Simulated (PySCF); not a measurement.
barium atom (Ba), singlet (core potentials on Ba).

Input for PySCF:
```python
from pyscf import gto, scf, mcscf
import numpy

mol = gto.Mole()
mol.atom = '''
    Ba    0.00000000    0.00000000    0.00000000
'''
mol.basis = 'def2-svp'
mol.ecp = {'Ba': 'def2-svp'}
mol.verbose = 3
mol.build()

mf = scf.RHF(mol)
mf.kernel()
mc = mcscf.CASCI(mf, 2, 2)
mc.fix_spin_(ss=0.0)
mc.kernel()
occ = numpy.linalg.eigvalsh(mc.fcisolver.make_rdm1(mc.ci, mc.ncas, mc.nelecas))[::-1]
ss = mc.fcisolver.spin_square(mc.ci, mc.ncas, mc.nelecas)[0]
print('natural occupations', occ.round(4), ' <S^2>', round(ss, 4))
```

Question: What does this run give for the natural occupations of the active orbitals, SCF-reference HOMO-LUMO gap, SCF-reference HOMO energy, number of basis functions?

Answer: 
The natural occupations of the active orbitals comes out as 1.93, 0.07 (the active space holds 6s and only one of the three degenerate 6p orbitals, so it breaks the atom's spherical symmetry and leaves out part of the s–p correlation) and the SCF-reference HOMO-LUMO gap is 5.24 eV. The SCF-reference HOMO energy comes out as -4.41 eV and the number of basis functions is 23.
